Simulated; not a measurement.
Species: the mercury ion Hg4+. Configuration: [Kr] 4d10 4f14 5s2 5p4 5d8 5f2 (not the ground configuration). Calculated with a radial shooting solver on a logarithmic mesh with Libxc functionals: Dirac Kohn-Sham, BLYP, spin-unpolarised, spherical densities, point nucleus; open shells fill j = l - 1/2 first.

Radial electron density D(r) = 4 pi r^2 rho(r):

r (bohr)  D(r) (e/bohr)
0.001802          26.00
0.002442          38.42
0.003309          54.74
0.004485          74.27
0.006078          94.45
0.008171          110.1
0.01107           116.5
0.01501           111.5
0.02034           103.4
0.02757           108.6
0.03706           131.6
0.05023           149.2
0.06808           134.3
0.09226           117.6
0.125             135.0
0.1681            129.0
0.2278            84.41
0.3088            84.63
0.4185            86.27
0.5672            47.68
0.7686            24.84
1.033             17.87
1.401             9.368
1.898             3.247
2.572             1.068
3.486            0.4040
4.687           0.09668
6.353          0.007620
8.61          0.0001306

D(r) has 4 maxima, at r = 0.0112, 0.0510, 0.142, 0.368 bohr, and minima at 0.0220, 0.0915, 0.261 bohr, inside which lie 2.04, 11.09, 30.09 electrons.

Time and hardware: the run behind this took 0.33 s of wall time on one thread (processor not recorded).
